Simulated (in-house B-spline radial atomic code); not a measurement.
Ionisation energies along the 2-electron series, configuration 1s2, as differences of self-consistent energies. Dirac energy differences include first-order Breit, QED and recoil terms. NIST's values go from ground level to ground level; the uncertainty of those that are theory runs from under 0.1 % in few-electron ions to several per cent in heavy many-electron ones. Computed with a radial B-spline atomic code at the basis-set limit: Dirac-Hartree-Fock, average of the configuration, finite nuclei.

```csv
ion,configuration after,ionisation energy (eV),IE/(q+1)² (eV),-ε less Coulomb ΔSCF (eV),Breit and QED recoil part (eV),tabulated value (eV),tabulated kind,computed minus tabulated (eV)
Ac87+,1s1,119938.2,15.488,2.3902,-527.54,119945.7,tabulated theory,-7
Th88+,1s1,123083.2,15.539,2.4225,-548.35,123091,tabulated theory,-8
Pa89+,1s1,?,?,?,?,?,tabulated theory,?
U90+,1s1,129561.5,15.646,2.4913,-591.92,129569.9,tabulated theory,-8
Np91+,1s1,132902.6,15.702,2.5283,-614.7,132911,tabulated theory,-8
Pu92+,1s1,136294.5,15.758,2.5658,-638.32,136305.1,tabulated theory,-11
Am93+,1s1,139760.4,15.817,2.6055,-662.63,139769.5,tabulated theory,-9
Cm94+,1s1,143301.6,15.878,2.6473,-687.62,143311,tabulated theory,-9
Bk95+,1s1,146907.3,15.94,2.6904,-713.42,146917,tabulated theory,-10
Cf96+,1s1,150582.7,16.004,2.7354,-739.99,150593,tabulated theory,-10
Es97+,1s1,154333.8,16.07,2.7824,-767.34,154344,tabulated theory,-10
Fm98+,1s1,158158.0,16.137,2.8313,-795.53,158171,tabulated theory,-13
Md99+,1s1,162063.0,16.206,2.8827,-824.55,162066,tabulated theory,-3
No100+,1s1,?,?,?,?,?,tabulated theory,?
Lr101+,1s1,170111.2,16.351,2.9923,-885.36,170116,tabulated theory,-5
Rf102+,1s1,?,?,?,?,?,tabulated theory,?
Db103+,1s1,178505.2,16.504,3.113,-950.08,178505,tabulated theory,0
Sg104+,1s1,182836.8,16.584,3.1778,-984.1,182833,tabulated theory,4
Bh105+,1s1,187261.9,16.666,3.2459,-1019.3,187260,tabulated theory,2
```

Q: Fill in the row of Pa89+.

A: ionisation energy (eV): 126296.9; IE/(q+1)² (eV): 15.592; -ε less Coulomb ΔSCF (eV): 2.4566; Breit and QED recoil part (eV): -569.75; tabulated value (eV): 126304.8; computed minus tabulated (eV): -8.

Q: Fill in the row of No100+.

A: ionisation energy (eV): 166048.5; IE/(q+1)² (eV): 16.278; -ε less Coulomb ΔSCF (eV): 2.9364; Breit and QED recoil part (eV): -854.46; tabulated value (eV): 166050; computed minus tabulated (eV): -2.

Q: Fill in the row of Rf102+.

A: ionisation energy (eV): 174264.3; IE/(q+1)² (eV): 16.426; -ε less Coulomb ΔSCF (eV): 3.0512; Breit and QED recoil part (eV): -917.19; tabulated value (eV): 174265; computed minus tabulated (eV): -1.

Timing: 38 timed runs behind this took 0.08 to 0.21 s of wall time each (median 0.12 s), on one thread (processor not recorded).
